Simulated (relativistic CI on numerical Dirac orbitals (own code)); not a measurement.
# One change at a time: Sg LXXXVIII

Base calculation: Dirac-Coulomb-Breit CI, separate exchange-only KLI orbitals for each configuration, model QED, unscaled Slater integrals.

CI space (outside the closed core [Ne]): 3s2 3p6 3d, 3s2 3p5 3d2, 3s 3p6 3d2, 3s2 3p6 4s, 3s2 3p6 4p, 3s2 3p6 4d, 3s2 3p5 3d 4s, 3s2 3p6 4f, 3s2 3p5 3d 4p, 3p6 3d3, 3p5 3d4, 3p5 3d3 4s. Double excitations out of closed p, d and f shells are left out; levels of such configurations are missing from the list, as are those of other unlisted configurations, and high levels can miss mixing partners. These lack a partner that the ground configuration has and come out too high: 3s2 3p5 3d 4p.

Variants: (1) valence Slater integrals scaled by 0.9; (2) one mean potential for all configurations. Shifts of the energy above 3s2 3p6 3d 2D_3/2, in eV, for the lowest level and the first level of each name with at least 55 % of one term (blank where a level changes its place among those of its configuration and J or its character, or is not in the variant):

```tsv
Level	Base	Δ(1)	Δ(2)
3s2 3p6 3d 2D_3/2	0.00	0.00	0.00
3s2 3p6 3d 2D_5/2	407.63	0.00	+0.01
3s2 3p5 3d2 4D°_1/2	418.78	+3.27	-0.77
3s2 3p5 3d2 4G°_9/2	811.37	+3.17	-0.77
3s2 3p5 3d2 2H°_11/2	827.24	+1.25	-0.77
3s2 3p5 3d2 2G°_9/2	856.39	-1.36	-0.77
3s2 3p5 3d2 2F°_5/2	896.72	-5.23	-0.78
3s2 3p5 3d2 2P°_1/2	905.55	-6.05	-0.78
3s2 3p5 3d2 4G°_11/2	1216.56	+2.42	-0.78
3s 3p6 3d2 4F_3/2	2942.18	+2.03	-0.57
3s2 3p5 3d2 2H°_9/2	2959.87	+0.32	-0.77
3s 3p6 3d2 4F_7/2	3343.82	+2.36	-0.59
3s 3p6 3d2 4P_3/2	3360.99	+0.91	-0.59
3s 3p6 3d2 2G_9/2	3369.17	-0.46	-0.59
3s 3p6 3d2 2F_5/2	3375.94	-0.85	-0.59
3s 3p6 3d2 2G_7/2	3384.04	-1.81	-0.58
3s 3p6 3d2 2P_1/2	3399.18	-2.81	-0.58
3s 3p6 3d2 4F_9/2	3751.23	+2.10	-0.61
```

At this charge energies of transitions that change n are usually good to better than 1 %, and those within a shell (Δn = 0) to a few per cent.

Ionisation energy from the two ground configurations alone: base 12993.8 eV. The NIST ASD value (theoretical) is 12990 eV.

LS names give the leading component of a level, which can be under half, so a name can repeat, a term be missing and a line seem to break the LS rules.

Run times: 3 timed runs behind this needed 0.51 to 0.67 s of wall time each, on one thread of Intel Xeon Platinum 8375C (Ice Lake). The hosts were shared with other jobs, which can slow a run.
